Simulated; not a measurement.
Initial-state core-level shifts of the neptunium ion Np+ when its valence configuration changes from [Rn] 5f4 6d1 7s1. Method: Dirac Kohn-Sham, PBE, spin-unpolarised, spherical densities, finite nucleus; open shells fill j = l - 1/2 first; Fermi nuclear charge, rms radius 5.7436 fm; computed with a radial shooting solver on a logarithmic mesh with Libxc functionals. Shifts are changes of the shell-averaged eigenvalues in eV (positive: less bound); the change of the density at the nucleus, which sets a Mossbauer isomer shift, is in e/bohr^3, on a base of 6.755e+06.

valence              2s       4p       4f      6s  density at nucleus
5f5 7s1          +4.168   +4.422   +4.450  +2.782              -105.7
5f5 6d1          +5.285   +5.510   +5.537  +4.008              -288.2
5f2 6d3 7s1      -9.882  -10.503  -10.578  -5.892              +261.5
5f3 6d3          -3.180   -3.503   -3.539  -1.392              -100.2
5f4 7s2          -1.514   -1.479   -1.478  -1.527              +230.0
5f4.5 6d0.5 7s1  +2.167   +2.300   +2.315  +1.420               -55.5
5f3.5 6d1 7s1.5  -3.093   -3.219   -3.235  -2.235              +177.5
5f4 6d1 7p1      -0.963   -0.964   -0.963  -0.980              -179.2
5f5 7s0.5 7p0.5  +3.687   +3.944   +3.973  +2.281              -187.4

Timing: 10 timed runs behind this took 0.19 to 0.22 s of wall time each (median 0.2 s), on one thread (processor not recorded).
